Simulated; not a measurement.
Sg V, configuration [Rn] 5f14 6d2 (the NIST ground configuration). Calculated with a radial shooting solver on a logarithmic mesh with Libxc functionals: Dirac Kohn-Sham, PBE, spin-unpolarised, spherical densities, finite nucleus; open shells fill j = l - 1/2 first; Fermi nuclear charge, rms radius 5.97 fm (estimated from 0.836 A^(1/3) + 0.57 fm).

Normalised radial functions P(r) = r R(r) (large component), r in bohr:

r,6p1/2,5f5/2,6d5/2
0.001589,0.0416,0.0000,0.0000
0.002136,0.0531,0.0000,0.0001
0.002895,0.0686,0.0000,0.0002
0.003924,0.0888,0.0000,0.0005
0.005276,0.1140,0.0001,0.0011
0.00715,0.1456,0.0001,0.0024
0.00969,0.1808,0.0004,0.0054
0.01303,0.2120,0.0011,0.0113
0.01766,0.2270,0.0032,0.0232
0.02374,0.2030,0.0083,0.0444
0.03217,0.1132,0.0215,0.0798
0.0436,-0.0493,0.0525,0.1286
0.05862,-0.2292,0.1162,0.1748
0.07945,-0.3072,0.2363,0.1840
0.1077,-0.1362,0.4161,0.1042
0.1448,0.2228,0.5975,-0.0677
0.1962,0.4243,0.6501,-0.2361
0.2659,0.0942,0.3928,-0.2052
0.3575,-0.4769,-0.1815,0.0731
0.4845,-0.5195,-0.8448,0.3600
0.6566,0.2252,-1.1860,0.2904
0.8828,0.9648,-1.0722,-0.1372
1.196,1.0636,-0.7038,-0.6151
1.622,0.6502,-0.3450,-0.8220
2.18,0.2430,-0.1258,-0.6984
2.955,0.0490,-0.0295,-0.3961
4.004,0.0046,-0.0039,-0.1380
5.384,0.0002,-0.0002,-0.0263

6p1/2: eigenvalue -100.00 eV, 4 radial nodes at r = 0.0402, 0.121, 0.279, 0.609 bohr, <r> = 1.17 bohr, 90 % of the charge inside 1.68 bohr. 5f5/2: eigenvalue -71.458 eV, 1 radial node at r = 0.329 bohr, <r> = 0.849 bohr, 90 % of the charge inside 1.31 bohr. 6d5/2 (empty): eigenvalue -38.952 eV, 3 radial nodes at r = 0.130, 0.335, 0.814 bohr, <r> = 1.93 bohr, 90 % of the charge inside 2.84 bohr.

Timing: the run behind this took 0.27 s of wall time on one thread (processor not recorded).
